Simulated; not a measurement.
The numbers below are computed, except where a source is named.
Neutral oganesson, 118 electrons, occupied as [Rn] 5f14 6d10 7s2 7p6 (a chosen configuration; the ground configuration is not known).

Level of theory: scalar-relativistic Kohn-Sham, r2SCAN, spin-polarised, spherical densities, finite nucleus; meta-GGA in the generalised Kohn-Sham scheme; Fermi nuclear charge, rms radius 6.14 fm (estimated from 0.836 A^(1/3) + 0.57 fm) (a radial shooting solver on a logarithmic mesh with Libxc functionals).

Energy parts (hartree):
part                        energy
total                  -54164.4199
kinetic                 75595.1598
electron-nucleus      -147833.7331
Hartree                 18828.9243
exchange-correlation     -754.7710

Orbitals (lengths in bohr, moments of r in powers of bohr; <r^-3> diverges for s and p1/2; r(max) is where P^2 peaks):
orbital  occ.  eigenvalue (hartree)    r(max)      <r^2>       <r>  <r^-3>
1s          2             -8191.759  0.004485  0.0001153  0.008800       -
2s          2             -1717.057   0.03067   0.001663   0.03706       -
2p          6             -1234.833   0.02959   0.001858   0.03876  151100
3s          2             -467.5331   0.08994    0.01097   0.09756       -
3p          6             -339.6600    0.1005    0.01389    0.1092   40800
3d         10             -270.6039   0.08396    0.01203    0.1015    3266
4s          2             -138.1270    0.2001    0.04894    0.2081       -
4p          6             -96.81428    0.2288    0.06449    0.2382   12150
4d         10             -70.51485    0.2322    0.06992    0.2467   925.0
4f         14             -47.26076    0.1951    0.06242    0.2330   216.3
5s          2             -38.27611    0.3972     0.1862    0.4081       -
5p          6             -24.43158    0.4620     0.2566    0.4784    3578
5d         10             -14.61935    0.5060     0.3239    0.5352   247.0
5f         14              -5.77243    0.5449     0.4304    0.6111   45.67
6s          2              -8.24714    0.7689     0.7215    0.8052       -
6p          6              -4.19888    0.9359      1.121     1.003   828.2
6d         10              -1.36083     1.146      1.917     1.301   41.24
7s          2              -1.05043     1.621      3.639     1.802       -
7p          6              -0.27200     2.263      8.197     2.684   95.56

The highest occupied level is 7p at -7.402 eV. Summed over all electrons, <r^2> = 97.27 bohr^2, which gives a Langevin (diamagnetic) susceptibility term of -77 x 10^-6 cm^3/mol.

Run time: the calculation behind this took 0.36 s of wall time on one thread (processor not recorded).
